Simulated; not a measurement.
Ligand exchange: AlH(CH3)(OH) + InH2(SH) → AlH(CH3)(SH) + InH2(OH)

Species: AlH(CH3)(OH), singlet; InH2(SH), singlet; AlH(CH3)(SH), singlet; InH2(OH), singlet. The partners trade OH for SH: Al–OH and In–SH bonds give way to Al–SH and In–OH.

Shapes, held fixed at every level: PBE0-D4/def2-TZVP. Flexible molecules stand in one conformer, not always the lowest. Programs: an electronic-structure code. The zero-point and thermal change to 298 K, harmonic and unscaled (PBE0-D4/def2-TZVP), is -0.6 kJ/mol.

Estimate ΔH(298 K) of this reaction.

The highest level, CCSD(T)/def2-TZVPP, gives ΔH(298 K) = +82.2 kJ/mol; the levels span +80.7 to +89.5. The column of differences is taken from that level and isn't an error. No measured value is set beside it here. For atoms past krypton def2 sets carry core potentials with scalar relativity. Correlated rows may include outer-core shells of In, which these sets cover unevenly. Core time is wall time times threads, on shared x86 and Arm servers, and rough.

```
                level                   kind  ΔH(298 K) (kJ/mol)  less CCSD(T)/def2-TZVPP core time (sum over the molecules)
     SPW92/def2-TZVPP                    LDA               +81.1                     -1.1                              9.8 s
  BHLYP-D4/def2-TZVPP          global hybrid               +89.5                     +7.3                               20 s
   PBE0-D4/def2-TZVPP          global hybrid               +80.7                     -1.5                               18 s
r2SCAN0-D4/def2-TZVPP          global hybrid               +85.4                     +3.2                               32 s
         MP2/def2-SVP    perturbation theory               +84.7                     +2.5                                  –
       MP2/def2-TZVPP    perturbation theory               +84.1                     +1.9                                  –
     CCSD(T)/def2-SVP  coupled cluster or CI               +84.7                     +2.5                               15 s
   CCSD(T)/def2-TZVPP  coupled cluster or CI               +82.2                      0.0                            3.2 min
```

Cost: 28 timed runs behind this (inputs of 5 to 8 atoms) took 0.6 s to 2.4 min of wall time each (median 3.3 s), on 2 threads of AMD EPYC 7R13 (where recorded). Among them: CCSD(T)/def2-SVP single point (4 runs), 0.95 to 3.9 s each; PBE0-D4/def2-TZVPP single point (4 runs), 0.96 to 3.4 s each; BHLYP-D4/def2-TZVPP single point (4 runs), 1 to 3.7 s each; r2SCAN0-D4/def2-TZVPP single point (4 runs), 1.6 to 6.5 s each; CCSD(T)/def2-TZVPP single point (4 runs), 9 to 40 s each; PBE0-D4/def2-TZVP vibrational analysis (4 runs), 24 s to 2.4 min each. This isn't a like-for-like benchmark. Some hosts were shared, so the times are rough. The program was a development build.
